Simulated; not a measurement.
Input (CAM-B3LYP/def2-TZVPD):

Input:
```yaml
crystal:
  periodic: [false, false, false]
  atoms:
    - {symbol: F, position_ang: [0.53220193, 0.61564674, -0.07009052]}
    - {symbol: H, position_ang: [0.09619833, 0.17871984, -0.90952633]}
    - {symbol: H, position_ang: [0.26272477, 0.23647941, 0.86225648]}
    - {symbol: F, position_ang: [-0.09754500, -0.26290312, 2.00853203]}
    - {symbol: H, position_ang: [0.23644486, 0.05854649, 2.82773869]}
    - {symbol: F, position_ang: [-0.46809945, -0.39142964, -1.93403716]}
    - {symbol: H, position_ang: [-0.29438533, -0.12557155, -2.82010798]}
basis:
  gaussian:
    orbitals: def2-TZVPD
hamiltonian:
  xc: {name: CAM-B3LYP}
total_charge: 2
magnetization: {spin_polarized: true, initial_magnetization: 1}
```

Output:

```
Functional definition: CAM-B3LYP
integrals: 0.06 GiB planned
795 factors; their error is unknown
integrals: 0.09 GiB planned
324 factors; integrals over basis functions are off by at most 1.4e-5 eV
mean field: 0.77 GiB planned
mean field evaluation 1: about -8173.7943 eV, gradient 7.4e1 eV
mean field evaluation 2: about -8167.7938 eV, gradient 8.6e1 eV
mean field evaluation 4: about -8186.9779 eV, gradient 2.5e0 eV
mean field evaluation 8: about -8186.9980 eV, gradient 1.3e-1 eV
mean field evaluation 16: about -8187.0112 eV, gradient 6.4e-4 eV
mean field evaluation 32: about -8186.9582 eV, gradient 2.0e-1 eV
mean field -8187.01121069 eV, -300.8671126374 hartree, gradient 2.9e-6 eV, S^2 0.754170; 2 other end points of the search recorded, 0 dependent functions left out
reference -8187.01131951 eV, -300.8671166364 hartree; 15, 14 occupied and 141, 142 virtual orbitals, 795 factors
Total energy: -8187.01131951 eV, -300.8671166364 hartree
```

This state (charge 2, doublet) is run at the relaxed geometry of the species with charge 1 and multiplicity 1.
